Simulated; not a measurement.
Consider the formal exchange of groups at a Zn–N bond: `C[N](C)[Zn][NH2]` + `F[SiH3]` → `[NH2][Zn][SiH2]F` + dimethylamine.

Computed with an electronic-structure code on PBE0-D4/def2-TZVP structures; ΔE is electronic, products minus reactants. CCSD(T)/CBS adds triple-zeta CCSD(T) − MP2 to the extrapolated MP2 energy (def2 sets, frozen cores). This one scheme is used for every species. Functionals use def2-TZVPP. Scalar relativity is left out up to krypton. One conformer a species, not always the lowest.

CCSD(T)/CBS gives -10.1 kJ/mol.

Problem. Another level gave -17.8 kJ/mol. Which?
A. PBE0-D4/def2-TZVPP
B. CAM-B3LYP-D4/def2-TZVPP
C. r2SCANh-D4/def2-TZVPP
D. SCS-MP2/def2-TZVPP

Solution. C. r2SCANh-D4 -17.8, SCS-MP2/def2-TZVPP 2.4, PBE0-D4 -25.1, CAM-B3LYP-D4 -12.7 kJ/mol.

Largest T1 diagnostic among the species: 0.015.

The D4 term adds +4.3 kJ/mol with B3LYP and +2.4 kJ/mol with PBE0; it sums over pairs of atoms, weighted by their polarisabilities, and B3LYP, whose exchange is more repulsive, gets the larger term. Leaving LDA and LC-ωPBE aside and taking each functional with its dispersion term where it has one, the values, not all of them listed here, spread over 14.4 kJ/mol, from PBE-D4 to B2PLYP. LDA lies +9.9 kJ/mol from PBE without D4. In def2-TZVPP, CCSD(T) changes the Hartree–Fock value by +13.3 kJ/mol (the triples alone add +2.3 kJ/mol) and MP2 by +22.6 kJ/mol.

CCSD(T)/CBS has its own doubt, a few kJ/mol, so smaller differences from it don't rank the levels.

B3LYP here is the variant with VWN-RPA as its local correlation; programs differ in this.

Wall times of runs on species here (5 to 13 atoms): PBE-D4/def2-TZVPP single point (4 runs), 0.65 to 4.9 s each on 2 to 4 threads; B3LYP-D4/def2-TZVPP single point (4 runs), 0.85 to 9.5 s each on 2 to 4 threads; LC-wPBE/def2-TZVPP single point (2 runs), 2 to 6 s each on 4 threads; PBE0-D4/def2-TZVP vibrational analysis (4 runs), 7.5 s to 5.4 min each on 2 to 4 threads. They ran on Arm Neoverse V1 or Arm Neoverse V2 (where recorded). Some hosts were shared, and the program was a development build.
